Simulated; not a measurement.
C2H5ClO2Si, SMILES `O=CC(Cl)O[SiH3]`. The species carries charge 0 and has multiplicity 1.

```xyz
11

O    -2.099   -1.785    1.326
C    -1.188   -1.015    1.392
C    -0.760   -0.138    0.230
Cl   -1.343    1.521    0.666
O     0.598   -0.190    0.108
Si    1.475    0.576   -1.087
H    -0.573   -0.874    2.303
H    -1.297   -0.408   -0.683
H     0.746    0.440   -2.374
H     1.668    2.008   -0.761
H     2.771   -0.135   -1.120
```

(1) List the harmonic frequencies (cm⁻¹, unscaled) at PBE0-D4/def2-TZVP. (Best estimate.)

(2) Is this a minimum?

(3) Give the ideal-gas thermochemistry at 298.15 K and 1 bar (rigid rotor, harmonic oscillator; point group C1, symmetry number 1).

(4) And at 400, 500, 600, 800 and 1000 K?

(5) Rotational constants (cm⁻¹)?

Answers

(1) The calculation gave: 48, 90, 118, 134, 254, 357, 372, 465, 694, 710, 736, 823, 939, 955, 959, 1017, 1101, 1178, 1263, 1338, 1403, 1862, 2231, 2257, 2274, 2955, 3097.

(2) Yes, all 27 modes are real.

(3) Zero-point energy 177.2 kJ/mol; H(298) − E = 200.3 kJ/mol; entropy 375.7 J/(mol·K), of which translation 169.0, rotation 119.2, vibration 87.6; G(298) − E = 88.3 kJ/mol. Modes under 100 cm⁻¹ are hindered rotations or soft bends, so the harmonic entropy is rough.

(4) 
```tsv
T (K)	H − E (kJ/mol)	S (J/mol/K)	G − E (kJ/mol)
400	213.2	412.9	48.1
500	228.0	445.7	5.1
600	244.4	475.5	-40.9
800	281.0	528.1	-141.4
1000	321.5	573.2	-251.7
```

(5) 0.1125, 0.04925, 0.03613.

Wall times of runs on this molecule (11 atoms): PBE0-D4/def2-TZVP relaxation, 67 s; PBE0-D4/def2-TZVP vibrational analysis, 3.7 min. They ran on 4 threads of Arm Neoverse V1. The hosts were shared with other jobs. The program was a development build.
